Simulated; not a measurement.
Reactions of `C[CH]([AlH2])[AlH][SiH3]`.

Isolated molecules relaxed with PBE0-D4/def2-TZVP; ΔE leaves out vibrations. CCSD(T)/CBS adds triple-zeta CCSD(T) − MP2 to the extrapolated MP2 energy (def2 sets, frozen cores). This one scheme is used for every species. Double bonds are as drawn, so ΔE can hold a change between cis and trans. DFT in def2-TZVPP. Elements past krypton have def2 core potentials. For I outer-core shells are correlated without core-valence functions, which leaves a few kJ/mol of doubt a bond. One conformer a species, not always the lowest. Close contacts that the SMILES don't draw, and that count in the energies: N···B 1.97 Å in `B/C=N\BF`; N···B 1.76 Å in `B/C=[N]\[AlH][SiH3]`.

| reaction | B2PLYP (kJ/mol) | CCSD(T)/CBS(def2) (kJ/mol) |
| --- | --- | --- |
| `C[CH]([AlH2])[AlH][SiH3]` + `C#C[SiH3]` → `C#C[SiH2][AlH][SiH3]` + `C[CH2][AlH2]` | -1 | -4 |
| `C[CH]([AlH2])[AlH][SiH3]` + `[CH2]1[CH2][AlH]1` → `[SiH3][AlH][Al]1[CH2][CH2]1` + `C[CH2][AlH2]` | -27 | -21 |
| `C[CH]([AlH2])[AlH][SiH3]` + `CNC` → `C[N](C)[AlH2]` + `C[CH2][AlH][SiH3]` | -91 | -85 |
| `C[CH]([AlH2])[AlH][SiH3]` + HI → `[AlH2][I]` + `C[CH2][AlH][SiH3]` | -150 | -148 |
| `C[CH]([AlH2])[AlH][SiH3]` + `O[SiH3]` → `O[SiH2][AlH][SiH3]` + `C[CH2][AlH2]` | 21 | 24 |
| `C[CH]([AlH2])[AlH][SiH3]` + H–F → `C[CH](F)[AlH2]` + `[AlH2][SiH3]` | 101 | 119 |
| `C[CH]([AlH2])[AlH][SiH3]` + `CC(O)O` → `CC(O)[O][AlH2]` + `C[CH2][AlH][SiH3]` | -130 | -122 |
| `C[CH]([AlH2])[AlH][SiH3]` + `B/C=N\BF` → `B/C=[N]\[AlH][SiH3]` + `C[CH]([AlH2])BF` | -48 | -55 |
| `C[CH]([AlH2])[AlH][SiH3]` + `C/C=C/N` → `C/C=C\[NH][AlH2]` + `C[CH2][AlH][SiH3]` | -99 | -93 |
| `C[CH]([AlH2])[AlH][SiH3]` + `O[SiH](O)O` → `O[SiH](O)[O][AlH2]` + `C[CH2][AlH][SiH3]` | -158 | -150 |

Largest T1 diagnostic: 0.017, for `[SiH3][AlH][Al]1[CH2][CH2]1`.

Wall-clock times of runs on species here (2 to 15 atoms): PBE0-D4/def2-TZVPP single point (25 runs), 0.15 to 7.5 s each on 2 to 4 threads; PBE0-D4/def2-TZVP relaxation (25 runs), 0.76 s to 3.1 min each on 2 to 4 threads; PBE0-D4/def2-TZVP vibrational analysis (18 runs), 1.2 s to 5.2 min each on 2 to 4 threads; CCSD(T)/def2-TZVPP single point (25 runs), 0.25 s to 23 min each on 2 to 4 threads, plus one NVIDIA H100 GPU for one of the runs. They ran on various AMD EPYC and Arm Neoverse processors (where recorded). Some hosts and some GPUs were shared with other jobs. The program was a development build.
